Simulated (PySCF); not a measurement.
## Calculated NMR data

- NMR shieldings at PBE0/pcSseg-1/GIAO
- GFN2-xTB structure
- program: PySCF 2.14
- one computed conformer, no solvent, equivalent nuclei averaged, no relativistic terms

Referencing at the same level of theory: ¹H, ¹³C vs TMS. Splittings of carbon signals by F and P are missing where no couplings were computed. Where no couplings were computed, multiplicities follow the n + 1 count of equivalent neighbours, and m marks all less simple cases (inequivalent or close neighbours, rings, F or P nearby). Acid and N–H amide carbonyl carbons lie up to 10 ppm further downfield in solution (hydrogen bonding). Shifts are as computed. Against solution values, carbons near 30 ppm lie about +3 ppm off and those near 130 ppm about +5 ppm. Of 1309 compounds with measured shifts, 239 miss one by over three times the rms of a fit or turn the order of signals round; such compounds aren't used in these exercises. Groups on amide-type nitrogens are kept apart (slow C–N rotation). OH and NH positions are gas-phase values without hydrogen bonding to other molecules.

Compound 1 (C4H9FN2Si2). ¹H NMR (500 MHz, computed): δ 7.69 (m, 1H), 5.30 (s, 3H), 4.85 (q, 2H), 0.40 (t, 3H). ¹³C{¹H} NMR (computed): δ 170.9 (C), 134.8 (CH), 130.7 (C), -4.3 (CH3). Structure: SMILES C[SiH2]c1c(F)cnn1[SiH3].

Compound 2 (C6H9NO). ¹H NMR (500 MHz, computed): δ 5.45 (s, 1H), 4.67 (br, 1H), 4.35 (br, 1H), 3.44 (m, 2H), 2.92 (m, 2H), 2.16 (m, 2H). ¹³C{¹H} NMR (computed): δ 176.6 (C), 167.1 (C), 118.2 (CH), 35.3 (CH2), 32.1 (CH2), 18.7 (CH2). Structure: `InChI=1S/C6H9NO/c7-6(8)4-5-2-1-3-5/h4H,1-3H2,(H2,7,8)`.

Compound 3 (C3H12O4Si2). ¹H NMR (500 MHz, computed): δ 5.21 (s, 2H), 4.55 (s, 1H), 4.44 (sept, 1H), 2.03 (br s, 2H), 1.30 (d, 6H). ¹³C{¹H} NMR (computed): δ 68.3 (CH), 28.4 (CH3). Structure: SMILES CC(C)O[SiH2]O[SiH](O)O.

Cost: 3 timed runs behind this (PBE0/pcSseg-1 NMR shielding; inputs of 17 to 21 atoms) took 41 s to 1.9 min of wall time each, on one thread of Arm Neoverse N1 or Arm Neoverse V1. The hosts were shared with other jobs, which can slow a run.
